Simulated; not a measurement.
Someone proposes this structure and relaxes it. [SbI3]+ (intended: bonds Sb1–I2, Sb1–I3, Sb1–I4), positions of Sb1 and I3 exchanged.

```xyz
4

Sb    -0.3678     2.3707    -0.3311
I     -1.8707    -1.5050    -0.3320
I      0.0007     0.0020     0.9947
I      2.2379    -0.8677    -0.3316
```
Charge +1, spin multiplicity 2.

Task: Does this structure survive relaxation with PBE0/def2-TZVP with def2 ECPs, unrestricted, and what comes out?

Result: After 10 energy evaluations the energy has fallen by 18.0 kcal/mol and it keeps the bonding that the shown geometry already has, which is not the intended one. The end point (Cs): minimum.

Final geometry:
```xyz
4

Sb    -0.3335     2.1365    -0.3178
I     -2.5947    -1.2392    -0.0715
I      0.0793    -0.5087     0.4590
I      2.8490    -0.3886    -0.0697
```

Another start of this set ends 65.8 kcal/mol lower at this level (bonds 1 I–I, 3 I–Sb; Cs). <S²> is 1.63 against 0.75 for a pure state, so the energy is that of a mixture of spin states. Spin–orbit coupling is left out, which matters for heavy atoms. Bonds are judged by distance (1.2 times the sum of covalent radii, 1.32 for bridging hydrogen, 1.5 where pieces are held stiffly; atoms across a flat four-ring of two O, N, S or halogen bridges, and doubly bridged s-block atoms, are not joined).
